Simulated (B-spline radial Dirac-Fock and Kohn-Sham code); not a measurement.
Electron momentum distribution of Cm⁷⁵⁺: Compton profiles

System: Cm⁷⁵⁺ in the configuration [Ar] 3d3.

Method: the impulse approximation on Dirac-Fock densities. Computed with a radial B-spline solver. pz is in atomic units of momentum; subshell profiles are per electron, for a selection of subshells; open shells are spread over both j values by their weights.

| pz | J total | J 1s1/2 | J 2p1/2 | J 3p1/2 | J 3d5/2 |
| --- | --- | --- | --- | --- | --- |
| 0 | 0.5038 | 0.00693 | 0.0118 | 0.0299 | 0.0220 |
| 1.1 | 0.5020 | 0.00693 | 0.0118 | 0.0299 | 0.0220 |
| 1.5 | 0.5005 | 0.00693 | 0.0118 | 0.0299 | 0.0220 |
| 2.1 | 0.4973 | 0.00693 | 0.0118 | 0.0299 | 0.0220 |
| 3 | 0.4906 | 0.00692 | 0.0118 | 0.0298 | 0.0220 |
| 4.2 | 0.4779 | 0.00690 | 0.0118 | 0.0296 | 0.0220 |
| 5.9 | 0.4530 | 0.00687 | 0.0118 | 0.0288 | 0.0219 |
| 8.3 | 0.4062 | 0.00682 | 0.0118 | 0.0264 | 0.0216 |
| 12 | 0.3207 | 0.00670 | 0.0116 | 0.0199 | 0.0202 |
| 16 | 0.2359 | 0.00652 | 0.0112 | 0.0119 | 0.0167 |
| 23 | 0.1414 | 0.00612 | 0.00981 | 0.00332 | 0.00918 |
| 32 | 0.08292 | 0.00549 | 0.00739 | 0.00126 | 0.00312 |
| 46 | 0.03925 | 0.00439 | 0.00397 | 0.00110 | 0.000500 |
| 64 | 0.01719 | 0.00310 | 0.00160 | 0.000540 | 5.74e-05 |

J(0) = 0.5038. The 3p3/2 subshell gives the largest part, 26 %.

Mean momentum ⟨p⟩ by subshell (a.u.): 1s1/2 121, 2s1/2 43.4, 2p1/2 55.9, 2p3/2 43.9, 3s1/2 22.6, 3p1/2 26.7, 3p3/2 23.2, 3d3/2 27.6, 3d5/2 26.6.
